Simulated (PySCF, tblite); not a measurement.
Compound: C₇H₁₃O₂P.
Numbering: `[CH3:1]/[CH:2]=[CH:3]/[P@:4](=[O:5])([OH:6])[CH:7]1[CH2:8][CH2:9][CH2:10]1` (hydrogens: H11, H12, H13 on C1; H14 on C2; H15 on C3; H16 on O6; H17 on C7; H18, H19 on C8; H20, H21 on C9; H22, H23 on C10)

Computed geometry: GFN2-xTB, gas phase.

Entries marked ? are missing. Bonds in one row agree within 0.01 Å.

| coordinate | value |
| --- | --- |
| C1–C2 | ? |
| C2=C3 | 1.324 Å |
| C3–P4 | 1.811 Å |
| P4=O5 | 1.467 Å |
| P4–O6 | 1.622 Å |
| P4–C7 | 1.834 Å |
| C7–C8 | ? |
| C8–C9 | 1.535 Å |
| C9–C10 | ? |
| C7–C10 | 1.533 Å |
| C1–H11, C1–H12, C1–H13 | 1.089 Å |
| C2–H14 | 1.083 Å |
| C3–H15 | 1.080 Å |
| O6–H16 | 0.959 Å |
| C7–H17 | 1.090 Å |
| C8–H18 | 1.090 Å |
| C8–H19 | 1.089 Å |
| C9–H20 | 1.087 Å |
| C9–H21 | 1.088 Å |
| C10–H22 | 1.089 Å |
| C10–H23 | 1.091 Å |
| C1–C2–C3 | 125.5° |
| C2–C3–P4 | 119.5° |
| C3–P4–O5 | 115.1° |
| C3–P4–O6 | 104.6° |
| C3–P4–C7 | 105.7° |
| O5–P4–O6 | ? |
| O5–P4–C7 | ? |
| O6–P4–C7 | ? |
| P4–C7–C8 | 110.6° |
| P4–C7–C10 | 110.2° |
| C8–C7–C10 | 89.9° |
| C7–C8–C9 | 88.9° |
| C8–C9–C10 | 89.8° |
| C7–C10–C9 | 88.9° |

Task: Estimate the withheld lengths and angles.

Result: 
- C1–C2 = 1.488 Å, drawn single (allylic carbon to alkene CH carbon); equal to the sum of covalent radii, 1.49 Å.
- C7–C8 = 1.533 Å, drawn single (sp3 carbon bound to phosphorus to four-membered-ring carbon); 0.01 Å above the sum of covalent radii, 1.52 Å.
- C9–C10 = 1.535 Å, drawn single (both ends four-membered-ring carbon); 0.01 Å above the sum of covalent radii, 1.52 Å.
- O5–P4–O6 = 111.2°, at the phosphoryl phosphorus; the outer atoms are 2.550 Å apart.
- O5–P4–C7 = 117.1°, at the phosphoryl phosphorus; the outer atoms are 2.822 Å apart.
- O6–P4–C7 = 101.8°, at the phosphoryl phosphorus; the outer atoms are 2.684 Å apart.

Radii are Cordero's, carbon taken as 0.76, 0.73 or 0.69 Å for four, three, and two or fewer neighbours.

Its GFN2-xTB frequencies are all real (lowest 37 cm⁻¹). The numbers are those of one conformer (C2–C3–P4–O5 1°, C3–P4–O6–H 112°, C3–P4–C7–C8 -169°, P4–C7–C8–C9 100°, C7–C8–C9–C10 12°, C8–C9–C10–C7 -12°, P4–C7–C10–C9 -100°). 3 starts were optimised and ended at 0.00, 0.86 and 3.18 kcal/mol (GFN2-xTB); the lowest of these is shown.

One of the runs behind this, the PBE0/pcSseg-1 NMR shielding run (23 atoms in its input), took 2.6 min (wall time) on one thread (processor not recorded).
